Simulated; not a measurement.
# Worked example: C2H7GaO → CH4GaO + CH3

Species: C2H7GaO `C[O][GaH][CH3]`, singlet; CH4GaO `C[O][GaH]`, doublet; CH3 (methyl radical) `[CH3]`, doublet. 

Shapes, held fixed at every level: PBE0-D4/def2-TZVP. Flexible molecules stand in one conformer, not always the lowest. Programs: an electronic-structure code. The zero-point and thermal change to 298 K, harmonic and unscaled (PBE0-D4/def2-TZVP), is -15.1 kJ/mol.

At CCSD(T)/def2-TZVPP; 1 Eh = 2625.50 kJ/mol:

| species | energy (Eh) |
| --- | --- |
| C2H7GaO | -2078.885714 |
| CH4GaO | -2038.996835 |
| CH3 | -39.761719 |

Problem. Work out ΔH(298 K) of the reaction at this level.

Solution. 
1. Products less reactants: (-2038.996835) + (-39.761719) − [(-2078.885714)] = 0.127160 Eh = +333.9 kJ/mol.
2. With the thermal change: +333.9 + (-15.1) = +318.8 kJ/mol.

Other levels give +210.0 (HF/def2-SVP) to +325.7 kJ/mol (wB97X-V/def2-TZVPP). No measured value is set beside it here. Open shells run unrestricted unless RO is named. Relativity is left out for Ga unless named. Correlated rows may include outer-core shells of Ga, which these sets cover unevenly.

Run times: 18 timed runs behind this (inputs of 4 to 11 atoms) took 0.35 s to 6.3 min of wall time each (median 3.2 s), on 2 to 4 threads (processor not recorded). The program was a development build.
